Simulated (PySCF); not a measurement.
**Y(CH3)3 at several levels of theory**

Computed with PySCF 2.14.0 (density fitting, no spin-orbit coupling) at the geometry relaxed with PBE0:

```xyz
13
Y(CH3)3 (singlet)
Y     0.0000    0.0000   -0.6881
C     2.2227   -0.0089    0.0423
H     2.9544    0.3583   -0.7053
H     2.3360    0.6543    0.9225
H     2.5722   -1.0112    0.3571
C    -1.1037    1.9294    0.0423
H    -1.7875    2.3794   -0.7053
H    -1.7347    1.6959    0.9225
H    -0.4104    2.7331    0.3571
C    -1.1191   -1.9205    0.0423
H    -1.1669   -2.7377   -0.7053
H    -0.6013   -2.3502    0.9225
H    -2.1618   -1.7220    0.3571
```

```tsv
level	basis	state	HOMO (eV)	gap (eV)	charge on Y1 (e)	dipole about the centre of mass (D)	largest force component (eV/Å)
PBE0	Y def2-SVP with ECP28, C def2-SVP, H def2-SVP	singlet	-6.24	4.58	1.10	3.89	0.01
BP86	the same	singlet	-5.06	2.80	0.96	3.55	0.26
```

Charges are Mulliken's, which hang on the basis. The relaxation used the grid (50, 194), these runs (75, 302) or, all-electron (x2c bases, spin-free X2C Hamiltonian), (99, 590).

**Question.** What does CAM-B3LYP with Y def2-SVP with ECP28, C def2-SVP, H def2-SVP give here?

**Answer.** state singlet, HOMO (eV) -7.58, gap (eV) 6.52, charge on Y1 (e) 1.09, dipole about the centre of mass (D) 4.01, largest force component (eV/Å) 0.09. Time: 14 s on 2 threads of AMD EPYC 7R43 64-Core Processor (Zen 3) (shared host), from an already converged density.

In the first row's basis the gap widens with exact exchange: 2.8 eV for BP86 (none); 4.6 eV for PBE0 (a fixed share); 6.5 eV for CAM-B3LYP (rising or full at long range).
